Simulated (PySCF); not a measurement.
How the electrostatic solvation energy scales with the dielectric constant

System: H2BrClGaN, singlet, geometry from GFN2-xTB (such geometries of metal compounds can be far from the true shape). Level: PBE/6-31G (PySCF). Sums are taken with unrounded values, so a last digit can differ.

IEF-PCM at a fixed geometry gives E(solvent) - E(gas) = -6.52 kcal/mol in acetonitrile (ε = 35.688). Other solvents: methanol (ε = 32.613), dichloromethane (ε = 8.93).

**Question.** Estimate the other solvents by scaling with f(ε) = (ε - 1)/(2ε + 1) (Onsager, for a dipole).

**Answer.** f = 0.4793 for acetonitrile; each estimate is -6.52 × f(ε)/0.4793.
| solvent | f(ε) | estimate (kcal/mol) | IEF-PCM run (kcal/mol) |
|---|---|---|---|
| methanol | 0.4774 | -6.50 | -6.49 |
| dichloromethane | 0.4205 | -5.72 | -5.65 |
The scaling leaves out higher multipoles, the cavity's shape and the solute's polarisation. Cavity and dispersion terms are in neither column.
